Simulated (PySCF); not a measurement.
Species: [OsCp(CO)2(H2S)]+, C₇H₇O₂OsS (charge +1 and singlet state).
Bonds: Os1–C2, Os1–C3, Os1–C4, Os1–C5, Os1–C6, Os1–C12, Os1–C14, Os1–S16, C2–C3, C2–C6, C3–C4, C4–C5, C5–C6, C12–O13, C14–O15. Hydrogens: H7 on C2; H8 on C3; H9 on C4; H10 on C5; H11 on C6; H17, H18 on S16.

Method used: PBE0-D3(BJ)/def2-SVP geometry optimisation, gas phase, def2 core potentials past Kr in PySCF.

**Question.** What internal coordinates does the optimisation give?

**Answer.** 
```tsv
bond	length (bohr)
Os1–C2, Os1–C3	4.296
Os1–C4, Os1–C6	4.273
Os1–C5	4.200
Os1–C12, Os1–C14	3.600
Os1–S16	4.566
C2–C3, C4–C5, C5–C6	2.718
C2–C6, C3–C4	2.677
C2–H7 and 4 like bonds	2.060
C12–O13, C14–O15	2.153
S16–H17, S16–H18	2.563
```

Bonds in one row agree within 0.02 bohr and their mean is given. A selection of angles:
```tsv
angle	degrees
C2–Os1–C3	37.0
C2–Os1–C4	61.3
C2–Os1–C6	36.4
C2–Os1–C12	116.4
C2–Os1–C14	152.3
C2–Os1–S16	93.6
C3–Os1–C12	153.0
C4–Os1–C12	141.7
C4–Os1–C14	93.2
C4–Os1–S16	125.2
C5–Os1–C12	105.3
C5–Os1–S16	154.2
C12–Os1–C14	90.1
C12–Os1–S16	92.6
Os1–C2–C3	71.5
Os1–C2–H7	124.8
C3–C2–C6	107.9
C3–C2–H7	126.1
Os1–C4–C5	69.9
Os1–C4–H9	122.8
C3–C4–C5	108.5
Os1–C5–C4	72.8
Os1–C12–O13	177.1
Os1–S16–H17	107.8
H17–S16–H18	92.8
H18–S16–Os1	107.7
```

Dihedral angles: C2–Os1–C4–C3 -38° (synclinal); C2–Os1–C5–C4 -79° (synclinal).

The 7 C–Os bonds span 1.905 Å (Os1–C12) to 2.274 Å (Os1–C2), a spread of 0.369 Å. Os1 (osmium bonded to 7 C and S) has angles from 36.4° to 154.2°. S16 (sulfur bonded to Os and 2 H) is pyramidal (angles 107.8°, 107.7° and 92.8°, sum 308.3°, 0.69 Å off the plane of its three neighbours). The 5 C–C bonds span 1.416 Å (C3–C4) to 1.443 Å (C2–C3), a spread of 0.027 Å.

Whether it is a minimum is left open (no frequencies).

On Arm Neoverse V1, one thread (shared host), this took 13 min of wall time and 1.1 GiB of memory at its peak. These figures are those of the optimisation.
